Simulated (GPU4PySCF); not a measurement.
GPU4PySCF job for Si(Me)(OEt)3 (C7H18O3Si), SMILES CCO[Si](C)(OCC)OCC, r2SCAN-D4/def2-TZVP. 

```python
import numpy as np
import cupy as cp
from pyscf import gto, lo
from gpu4pyscf import dft
import os
os.environ['JAX_PLATFORMS'] = 'cpu'
from ase import Atoms, units
from ase.calculators.calculator import Calculator, all_changes
from sella import Sella

mol = gto.M(
    atom='''
    C    -2.47010000   -2.89940000    0.96160000
    C    -2.28390000   -1.46460000    0.54380000
    O    -0.90510000   -1.32130000    0.11210000
    Si   -0.15960000   -0.06900000   -0.68690000
    C    -0.71980000    0.16940000   -2.44240000
    O    -0.50960000    1.20370000    0.25650000
    C     0.06510000    2.52840000    0.10030000
    C    -0.41050000    3.34890000    1.30310000
    O     1.38150000   -0.48220000   -0.78750000
    C     2.27980000   -0.87980000    0.29510000
    C     3.72690000   -0.73870000   -0.22440000
    H    -1.78080000   -3.16160000    1.74630000
    H    -3.49040000   -3.00620000    1.35830000
    H    -2.28590000   -3.54980000    0.15270000
    H    -2.93260000   -1.17400000   -0.30410000
    H    -2.34850000   -0.77650000    1.34730000
    H    -0.23500000    1.00430000   -2.91250000
    H    -0.58740000   -0.72970000   -3.02730000
    H    -1.80740000    0.39410000   -2.51660000
    H     1.13320000    2.43520000    0.08490000
    H    -0.27790000    2.94380000   -0.80140000
    H     0.03060000    4.41140000    1.21400000
    H    -1.50290000    3.48320000    1.30970000
    H    -0.08310000    2.92750000    2.20000000
    H     2.08690000   -0.29170000    1.14330000
    H     1.98680000   -1.90390000    0.47000000
    H     3.79190000   -1.35220000   -1.10560000
    H     4.30400000   -1.13810000    0.56290000
    H     3.92770000    0.25150000   -0.46400000
    ''',
    basis='def2-TZVP',
    charge=0,
    spin=0,
    max_memory=12000,
    verbose=3,
)
mf = dft.RKS(mol, xc='r2scan').density_fit(auxbasis='def2-universal-jkfit')
mf.disp = 'd4'
mf.cphf_grids.atom_grid, mf.cphf_grids.prune = (75, 302), None
mf.grids.atom_grid = (99, 590)
mf.conv_tol = 1e-9
mf.max_cycle = 100
mf.kernel()
grad = mf.nuc_grad_method()
scan = grad.as_scanner()
scan.verbose = scan.base.verbose = 0
class SCF(Calculator):
    implemented_properties = ['energy', 'forces']
    def calculate(self, atoms=None, properties=None, system_changes=all_changes):
        super().calculate(atoms, properties, system_changes)
        e, g = scan(mol.set_geom_(self.atoms.positions, unit='Angstrom', inplace=False))
        assert scan.converged
        self.results = {'energy': float(e) * units.Hartree, 'forces': -np.asarray(g) * units.Hartree / units.Bohr}
atoms = Atoms(mol.elements, mol.atom_coords(unit='Angstrom'), calculator=SCF())
conv = Sella(atoms, order=0, internal=True, allow_fragments=True).run(fmax=0.005, steps=200)
mol_eq = mol.set_geom_(atoms.positions, unit='Angstrom', inplace=False)
print(mol_eq.tostring(format='xyz'))
mf.reset(mol_eq)
mf.verbose = 3
mf.kernel()
```

Output:

```
converged SCF energy = -792.782015917056
     Step          Energy         fmax         cmax       rtrust          rho
Sella   0   -21572.697468       3.2827       0.0000       0.1000       1.0000
Sella   1   -21573.254105       3.2827       0.0000       0.1000       1.1805
Sella   2   -21573.348621       1.0638       0.0000       0.1000       1.3008
Sella   3   -21573.367713       0.3311       0.0000       0.1000       1.2089
Sella   4   -21573.371151       0.1481       0.0000       0.1000       1.5026
Sella   5   -21573.373222       0.1089       0.0000       0.1000       1.5007
Sella   6   -21573.374137       0.0417       0.0000       0.1000       1.7587
Sella   7   -21573.374613       0.0268       0.0000       0.1000       1.8619
Sella   8   -21573.374846       0.0271       0.0000       0.1000       2.0014
Sella   9   -21573.375064       0.0154       0.0000       0.1000       1.7584
Sella  10   -21573.375198       0.0157       0.0000       0.1000       1.5627
Sella  11   -21573.375256       0.0188       0.0000       0.1000       1.4073
Sella  12   -21573.375276       0.0131       0.0000       0.1000       1.4973
Sella  13   -21573.375282       0.0055       0.0000       0.1000       1.9058
29
XYZ from PySCF
C          -2.46313942       -2.83308109        1.03640835
C          -2.21569082       -1.47888820        0.41247352
O          -0.88491667       -1.44177449       -0.09912958
Si         -0.17875130       -0.12407652       -0.75946818
C          -0.75761824        0.24669922       -2.47635815
O          -0.51254525        1.11084157        0.27519585
C          -0.05835947        2.44554606        0.06593941
C          -0.28424914        3.24784372        1.32706425
O           1.42629510       -0.41249386       -0.85834162
C           2.21474680       -0.80305848        0.26805438
C           3.67540218       -0.75867640       -0.11679259
H          -1.76093452       -3.00837064        1.85402822
H          -3.48001154       -2.89007133        1.43264530
H          -2.33284990       -3.62486423        0.29591644
H          -2.92977943       -1.30004973       -0.40347617
H          -2.34611259       -0.67936724        1.15101071
H          -0.24531086        1.12070982       -2.88667084
H          -0.55735770       -0.59724175       -3.14019386
H          -1.83179938        0.44827774       -2.49608784
H           1.00773029        2.44130094       -0.20016619
H          -0.60685533        2.89318880       -0.77389533
H           0.04558105        4.28031911        1.18786233
H          -1.34434616        3.25315362        1.58874136
H           0.27228722        2.81357738        2.16011124
H           2.01634623       -0.12866821        1.11185226
H           1.92357357       -1.81382672        0.57672606
H           3.86784197       -1.43074007       -0.95552493
H           4.30075224       -1.06531798        0.72535369
H           3.96397106        0.25180894       -0.41407808
converged SCF energy = -792.806925102574
```

The calculation finished and met its thresholds.
